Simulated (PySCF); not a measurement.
Cl2H4N2Si, SMILES N[Si](N)(Cl)Cl. Heavy atoms are numbered as in [NH2:1][Si:2]([NH2:3])([Cl:4])[Cl:5]. Hydrogens are named by the atom that carries them.

The structure is a stationary point at B3LYP-D3(BJ)/def2-SVP. Other conformers were not sampled.

The numbers are results of PBE/def2-TZVP run with PySCF, not measurements.

ESP charges are fitted to the potential on shells at 1.4 to 2.0 van der Waals radii. Atomic charges (e), one atom of each kind:

```tsv
atom	ESP fit	IAO	meta-Löwdin	Löwdin
N1 (NH2)	-0.78	-0.84	-0.72	-0.22
Si2	0.42	1.22	1.05	-0.63
Cl4	-0.15	-0.33	-0.31	0.21
H on N1	0.37	0.28	0.25	0.17
```

Computed Mayer and Wiberg (Löwdin basis) orders of the bonds:
```
bond     Mayer  Wiberg
-------  -----  ------
N1–Si2    1.24    1.58
Si2–N3    1.24    1.58
Si2–Cl4   1.14    1.76
Si2–Cl5   1.14    1.76
```
